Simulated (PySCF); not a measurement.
O2Se, charge +1, doublet, geometry from GFN2-xTB (a state made from the parent by changing its charge; the spin is typed, not shown lowest); HF/6-31G*, IEF-PCM(2-propanol) run with PySCF.

PySCF was given this input:
```python
from pyscf import gto, scf, solvent

mol = gto.Mole()
mol.atom = '''
    O    -1.282020   -0.604343    0.046284
    Se   -0.015737    0.244394   -0.023268
    O     1.348902   -0.434332    0.052605
'''
mol.basis = '6-31g*'
mol.charge = 1
mol.spin = 1
mol.verbose = 4
mol.build()

mf = scf.UHF(mol)
mf = mf.PCM()
mf.with_solvent.method = 'IEF-PCM'
mf.with_solvent.eps = 19.264
mf.kernel()
```

What the program printed (banner, timings and long lists left out):

```
PySCF version 2.14.0

[INPUT] verbose = 4
[INPUT] num. atoms = 3
[INPUT] num. electrons = 49
[INPUT] charge = 1
[INPUT] spin (= nelec alpha-beta = 2S) = 1
[INPUT] symmetry False subgroup None
[INPUT] Mole.unit = angstrom
[INPUT] Symbol           X                Y                Z      unit          X                Y                Z       unit  Magmom
[INPUT]  1 O     -1.282020000000  -0.604343000000   0.046284000000 AA   -2.422666686215  -1.142042755298   0.087464083949 Bohr   0.0
[INPUT]  2 Se    -0.015737000000   0.244394000000  -0.023268000000 AA   -0.029738620022   0.461837726487  -0.043970147466 Bohr   0.0
[INPUT]  3 O      1.348902000000  -0.434332000000   0.052605000000 AA    2.549055348878  -0.820768527135   0.099409042783 Bohr   0.0

nuclear repulsion = 201.491507683334
number of shells = 24
number of NR pGTOs = 149
number of NR cGTOs = 60
basis = 6-31g*
ecp = {}

******** <class 'pyscf.solvent._attach_solvent.PCMUHF'> ********
method = PCMUHF
initial guess = minao
damping factor = 0
level_shift factor = 0
DIIS = <class 'pyscf.scf.diis.CDIIS'>
diis_start_cycle = 1
diis_space = 8
diis_damp = 0
SCF conv_tol = 1e-09
SCF conv_tol_grad = None
SCF max_cycles = 50
direct_scf = True
direct_scf_tol = 1e-13
number electrons alpha = 25  beta = 24
******** <class 'pyscf.solvent.pcm.PCM'> (In testing) ********

WARN: PCM is an experimental feature. It is still in testing.
Features and APIs may be changed in the future.

lebedev_order = 29 (302 grids per sphere)
eps = 19.264
frozen = False
Set gradient conv threshold to 3.16228e-05
PCM E_diel = -0.000219875588986421
Solvent Energy = -0.000219875588986421
init E= -2548.961090665

PCM E_diel = -0.143651529988527
Solvent Energy = -0.143651529988527
cycle= 1 E= -2548.68554560177  delta_E= 0.276  |g|= 0.516  |ddm|= 1.89
PCM E_diel = -0.108630734189053
Solvent Energy = -0.108630734189053
cycle= 2 E= -2548.77857770084  delta_E= -0.093  |g|= 0.377  |ddm|= 0.945
PCM E_diel = -0.118647951235738
Solvent Energy = -0.118647951235738
cycle= 3 E= -2548.82603040125  delta_E= -0.0475  |g|= 0.0602  |ddm|= 0.298
PCM E_diel = -0.117717287268408
Solvent Energy = -0.117717287268408
cycle= 4 E= -2548.82939328636  delta_E= -0.00336  |g|= 0.0286  |ddm|= 0.0834
PCM E_diel = -0.11740430550114
Solvent Energy = -0.11740430550114
cycle= 5 E= -2548.83103501751  delta_E= -0.00164  |g|= 0.0153  |ddm|= 0.0686
PCM E_diel = -0.116890852646086
Solvent Energy = -0.116890852646086
cycle= 6 E= -2548.83168807097  delta_E= -0.000653  |g|= 0.0101  |ddm|= 0.0435
PCM E_diel = -0.116602446910213
Solvent Energy = -0.116602446910213
cycle= 7 E= -2548.83206913837  delta_E= -0.000381  |g|= 0.00532  |ddm|= 0.04
PCM E_diel = -0.116360026236381
Solvent Energy = -0.116360026236381
cycle= 8 E= -2548.83222330538  delta_E= -0.000154  |g|= 0.00214  |ddm|= 0.0335
PCM E_diel = -0.116305826619758
Solvent Energy = -0.116305826619758
cycle= 9 E= -2548.83224256  delta_E= -1.93e-05  |g|= 0.000948  |ddm|= 0.0111
PCM E_diel = -0.11629761891485
Solvent Energy = -0.11629761891485
cycle= 10 E= -2548.83224540751  delta_E= -2.85e-06  |g|= 0.000622  |ddm|= 0.00363
PCM E_diel = -0.116298817220302
Solvent Energy = -0.116298817220302
cycle= 11 E= -2548.83224596836  delta_E= -5.61e-07  |g|= 0.000387  |ddm|= 0.00107
PCM E_diel = -0.116298817497105
Solvent Energy = -0.116298817497105
cycle= 12 E= -2548.83224643664  delta_E= -4.68e-07  |g|= 0.000205  |ddm|= 0.00136
PCM E_diel = -0.11630039007873
Solvent Energy = -0.11630039007873
cycle= 13 E= -2548.83224660967  delta_E= -1.73e-07  |g|= 0.000104  |ddm|= 0.000933
PCM E_diel = -0.116300398932694
Solvent Energy = -0.116300398932694
cycle= 14 E= -2548.83224664428  delta_E= -3.46e-08  |g|= 6.44e-05  |ddm|= 0.000373
PCM E_diel = -0.116300566034183
Solvent Energy = -0.116300566034183
cycle= 15 E= -2548.83224666231  delta_E= -1.8e-08  |g|= 5.8e-05  |ddm|= 0.000246
PCM E_diel = -0.116300421214786
Solvent Energy = -0.116300421214786
cycle= 16 E= -2548.83224667112  delta_E= -8.81e-09  |g|= 6.19e-05  |ddm|= 0.000108
PCM E_diel = -0.116300182794314
Solvent Energy = -0.116300182794314
cycle= 17 E= -2548.83224665539  delta_E= 1.57e-08  |g|= 5.14e-05  |ddm|= 0.000209
PCM E_diel = -0.116299566977068
Solvent Energy = -0.116299566977068
cycle= 18 E= -2548.83224663352  delta_E= 2.19e-08  |g|= 2.86e-05  |ddm|= 0.00044
PCM E_diel = -0.116299384731933
Solvent Energy = -0.116299384731933
cycle= 19 E= -2548.83224662982  delta_E= 3.7e-09  |g|= 2.18e-05  |ddm|= 0.000159
PCM E_diel = -0.116299547779594
Solvent Energy = -0.116299547779594
cycle= 20 E= -2548.83224662832  delta_E= 1.5e-09  |g|= 1.44e-05  |ddm|= 0.00018
PCM E_diel = -0.11629972848159
Solvent Energy = -0.11629972848159
cycle= 21 E= -2548.83224662901  delta_E= -6.89e-10  |g|= 1.03e-05  |ddm|= 5.8e-05
PCM E_diel = -0.116299785362232
Solvent Energy = -0.116299785362232
Extra cycle  E= -2548.83224662924  delta_E= -2.31e-10  |g|= 8.87e-06  |ddm|= 1.73e-05
converged SCF energy = -2548.83224662924  <S^2> = 0.82241498  2S+1 = 2.0711494
```
